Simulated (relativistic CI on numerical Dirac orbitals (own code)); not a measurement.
**Energy levels of Rf¹⁷⁺**

Computed by Dirac-Coulomb-Breit CI, orbitals from a KLI potential per configuration, model QED, unscaled Slater integrals (own radial code, finite nucleus).

Configuration list (outside the closed core [Kr] 4d10 4f14 5p6 5d10): 5s²5f⁷6s², 5s²5f⁹, 5s²5f⁸6s, 5s²5f⁶6s²7s, 5s²5f⁵6s²7s², 5s²5f⁷7s², 5f⁹6s². The list is cut by size and lacks configurations that can hold low levels.

```
No.  Configuration  Term     J   E (eV)    %  Landé g
 41      5s²5f⁷6s²   ⁴D°   3/2  11.3140   18    1.144
 42      5s²5f⁷6s²   ⁴H°   9/2  11.3676   26    1.044
 43      5s²5f⁷6s²   ⁶F°   3/2  11.5300   32    1.097
 44      5s²5f⁷6s²   ⁴F°   5/2  11.5947   23    0.996
 45      5s²5f⁷6s²   ⁴L°  17/2  11.7698   31    1.035
 46      5s²5f⁷6s²   ⁴G°   7/2  11.8146   19    1.027
 47      5s²5f⁷6s²   ⁴G°   9/2  11.8435   20    1.196
 48      5s²5f⁷6s²   ⁴I°  11/2  11.8869   21    1.044
 49      5s²5f⁷6s²   ⁶H°  15/2  11.9889   30    1.103
 50      5s²5f⁷6s²   ⁶G°   7/2  12.1451   24    1.033
 51      5s²5f⁷6s²   ⁴K°  15/2  12.2233   34    1.097
 52      5s²5f⁷6s²   ⁴I°  13/2  12.2318   27    1.091
 53      5s²5f⁷6s²   ⁴H°  11/2  12.2505   25    1.126
 54      5s²5f⁷6s²   ²H°   9/2  12.3404   23    1.016
 55      5s²5f⁷6s²   ⁴D°   3/2  12.3666   47    1.047
 56      5s²5f⁷6s²   ⁴L°  19/2  12.4046   44    1.073
 57      5s²5f⁷6s²   ⁴I°  13/2  12.5205   51    1.085
 58      5s²5f⁷6s²   ⁴D°   1/2  12.5220   79    0.050
 59      5s²5f⁷6s²   ⁴G°   9/2  12.5878   30    1.043
 60      5s²5f⁷6s²   ²L°  17/2  12.5977   27    1.048
 61      5s²5f⁷6s²   ²F°   5/2  12.6135   19    1.095
 62      5s²5f⁷6s²   ⁴H°  11/2  12.6514   26    1.158
 63      5s²5f⁷6s²   ⁴K°  13/2  12.6687   24    1.013
 64      5s²5f⁷6s²   ⁴G°   7/2  12.6854   29    1.063
 65      5s²5f⁷6s²   ⁴G°   5/2  12.9776   53    0.782
 66      5s²5f⁷6s²   ⁴K°  11/2  13.1327   29    1.049
 67      5s²5f⁷6s²   ⁴L°  19/2  13.1860   33    1.059
 68      5s²5f⁷6s²   ⁴G°   7/2  13.2716   34    1.011
 69      5s²5f⁷6s²   ⁴L°  17/2  13.2779   39    1.070
 70      5s²5f⁷6s²   ²I°  13/2  13.2885   29    1.143
 71      5s²5f⁷6s²   ⁴D°   3/2  13.4575   32    1.077
 72      5s²5f⁷6s²   ⁴K°  13/2  13.5090   33    1.045
 73      5s²5f⁷6s²   ²Q°  23/2  13.5611   59    1.024
 74      5s²5f⁷6s²   ⁴D°   5/2  13.5759   44    1.297
 75      5s²5f⁷6s²   ⁴I°  15/2  13.5901   23    1.062
 76      5s²5f⁷6s²   ⁶F°   7/2  13.7234   20    1.065
 77      5s²5f⁷6s²   ⁴D°   1/2  13.8349   48    0.082
 78      5s²5f⁷6s²   ⁴H°   9/2  13.9444   23    1.101
 79      5s²5f⁷6s²   ⁴I°  15/2  14.0197   24    1.076
 80      5s²5f⁷6s²   ²N°  21/2  14.1260   44    1.051
 81      5s²5f⁷6s²   ⁴G°   9/2  14.2029   29    1.058
 82      5s²5f⁷6s²   ⁴K°  17/2  14.2684   40    1.094
 83      5s²5f⁷6s²   ⁴L°  13/2  14.2792   28    1.034
 84      5s²5f⁷6s²   ²Q°  25/2  14.2977  100    1.038
 85      5s²5f⁷6s²   ⁴K°  11/2  14.3313   26    1.020
```

Energies count from the lowest computed level; ° marks odd parity.

The mean weight of the leading LS term, summed over parents, in these 45 levels is 34 %, and that of the leading jj configuration (from the same eigenvectors) 62 %, so jj coupling describes them better and the LS labels are nominal.

At this charge energies of transitions that change n are usually good to better than 1 %, and those within a shell (Δn = 0) to a few per cent. Terms inside the open d or f shell come out 10 to 20 % too wide with unscaled integrals.

LS names give the leading component of a level, which can be under half, so a name can repeat, a term be missing and a line seem to break the LS rules.

The calculation behind this needed 1.6 s of wall time on one thread (processor not recorded).
